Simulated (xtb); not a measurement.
xtb input (GFN1-xTB):

```bash
xtb mol.xyz --gfn 1 --sp --chrg -1 --uhf 0
```
mol.xyz:
```
2

Se    -0.00000000    -0.00000000    -0.04223725
H      0.00000000     0.00000000     1.43606650
```

Output:

```
           -------------------------------------------------
          |                Calculation Setup                |
           -------------------------------------------------

           -------------------------------------------------
          |                 G F N 1 - x T B                 |
           -------------------------------------------------

        Reference                      10.1021/acs.jctc.7b00118
      * Hamiltonian:
        H0-scaling (s, p, d)           1.850000    2.250000    2.000000
        zeta-weighting                 0.000000
      * Dispersion:
        s8                             2.400000
        a1                             0.630000
        a2                             5.000000
        s9                             0.000000
      * Repulsion:
        kExp                           1.500000
        rExp                           1.000000
      * Coulomb:
        alpha                          2.000000
        third order                    atomic
        anisotropic                    false
      * Halogen bond correction:
        rad-scale                      1.300000
        damping                        0.440000

          ...................................................
          :                      SETUP                      :
          :.................................................:
          :  # basis functions                  12          :
          :  # atomic orbitals                  11          :
          :  # shells                            5          :
          :  # electrons                         8          :
          :  # halogen bonds                     0          :
          :  max. iterations                   250          :
          :  Hamiltonian                  GFN1-xTB          :
          :  restarted?                      false          :
          :  GBSA solvation                  false          :
          :  PC potential                    false          :
          :  electronic temp.          300.0000000     K    :
          :  accuracy                    1.0000000          :
          :  -> integral cutoff          0.2500000E+02      :
          :  -> integral neglect         0.1000000E-07      :
          :  -> SCF convergence          0.1000000E-05 Eh   :
          :  -> wf. convergence          0.2000000E-04 e    :
          :  Broyden damping             0.4000000          :
          :  net charge                         -1          :
          :  unpaired electrons                  0          :
          ...................................................

 iter      E             dE          RMSdq      gap      omega  full diag
   1     -4.0095144 -0.400951E+01  0.351E+00    5.60       0.0  T
   2     -4.0123585 -0.284414E-02  0.218E+00    5.97       1.0  T
   3     -4.0129557 -0.597170E-03  0.715E-01    6.21       1.0  T
   4     -4.0129932 -0.375254E-04  0.420E-02    6.17       1.7  T
   5     -4.0129936 -0.335083E-06  0.404E-04    6.17     175.1  T
   6     -4.0129936 -0.136868E-10  0.790E-05    6.17     894.6  T
   7     -4.0129936 -0.179146E-11  0.125E-06    6.17   56674.4  T

   *** convergence criteria satisfied after 7 iterations ***

         #    Occupation            Energy/Eh            Energy/eV
      -------------------------------------------------------------
         1        2.0000           -0.4238676             -11.5340
         2        2.0000           -0.1556849              -4.2364
         3        2.0000           -0.0277480              -0.7551
         4        2.0000           -0.0277480              -0.7551 (HOMO)
         5                          0.1989927               5.4149 (LUMO)
         6                          0.2434612               6.6249
         7                          0.3449293               9.3860
         8                          0.3449293               9.3860
         9                          0.3449293               9.3860
       ...                                ...                  ...
        11                          0.8179632              22.2579
      -------------------------------------------------------------
                  HL-Gap            0.2267407 Eh            6.1699 eV
             Fermi-level            0.0856223 Eh            2.3299 eV

 SCC (total)                   0 d,  0 h,  0 min,  0.001 sec
 SCC setup                      ...        0 min,  0.000 sec (  7.446%)
 Dispersion                     ...        0 min,  0.000 sec (  2.138%)
 classical contributions        ...        0 min,  0.000 sec (  0.884%)
 integral evaluation            ...        0 min,  0.000 sec ( 23.929%)
 iterations                     ...        0 min,  0.001 sec ( 44.817%)
 molecular gradient             ...        0 min,  0.000 sec ( 13.601%)
 printout                       ...        0 min,  0.000 sec (  6.538%)

         :::::::::::::::::::::::::::::::::::::::::::::::::::::
         ::                     SUMMARY                     ::
         :::::::::::::::::::::::::::::::::::::::::::::::::::::
         :: total energy              -4.007989696383 Eh    ::
         :: gradient norm              0.005107761605 Eh/a0 ::
         :: HOMO-LUMO gap              6.169929186942 eV    ::
         ::.................................................::
         :: SCC energy                -4.012993566335 Eh    ::
         :: -> electrostatic           0.187626937283 Eh    ::
         :: repulsion energy           0.005147967049 Eh    ::
         :: dispersion energy         -0.000144097098 Eh    ::
         :: halogen bond corr.         0.000000000000 Eh    ::
         :: add. restraining           0.000000000000 Eh    ::
         :: total charge              -1.000000000000 e     ::
         :::::::::::::::::::::::::::::::::::::::::::::::::::::

           -------------------------------------------------
          |                Property Printout                |
           -------------------------------------------------

    * Orbital Energies and Occupations

         #    Occupation            Energy/Eh            Energy/eV
      -------------------------------------------------------------
         1        2.0000           -0.4238676             -11.5340
         2        2.0000           -0.1556849              -4.2364
         3        2.0000           -0.0277480              -0.7551
         4        2.0000           -0.0277480              -0.7551 (HOMO)
         5                          0.1989927               5.4149 (LUMO)
         6                          0.2434612               6.6249
         7                          0.3449293               9.3860
         8                          0.3449293               9.3860
         9                          0.3449293               9.3860
        10                          0.3449293               9.3860
        11                          0.8179632              22.2579
      -------------------------------------------------------------
                  HL-Gap            0.2267407 Eh            6.1699 eV
             Fermi-level            0.0856223 Eh            2.3299 eV

  Mulliken/CM5 charges         n(s)   n(p)   n(d)
     1Se   -0.90665 -0.95466   1.936  4.985 -0.014
     2H    -0.09335 -0.04534   1.093  0.000  0.000

Wiberg/Mayer (AO) data.
largest (>0.10) Wiberg bond orders for each atom

 ---------------------------------------------------------------------------
     #   Z sym  total        # sym  WBO       # sym  WBO       # sym  WBO
 ---------------------------------------------------------------------------
     1  34 Se   1.007 --     2 H    1.007
     2   1 H    1.007 --     1 Se   1.007
 ---------------------------------------------------------------------------

Topologies differ in total number of bonds
Note: The following floating-point exceptions are signalling: IEEE_DENORMAL
normal termination of xtb
Writing topology from bond orders to xtbtopo.mol

 dipole moment from electron density (au)
     X       Y       Z
  -0.0000  -0.0000  -0.0504  total (Debye):    0.128

           -------------------------------------------------
          | TOTAL ENERGY               -4.007989696383 Eh   |
          | GRADIENT NORM               0.005107761605 Eh/α |
          | HOMO-LUMO GAP               6.169929186942 eV   |
           -------------------------------------------------

------------------------------------------------------------------------
------------------------------------------------------------------------
 total:
 SCF:
```
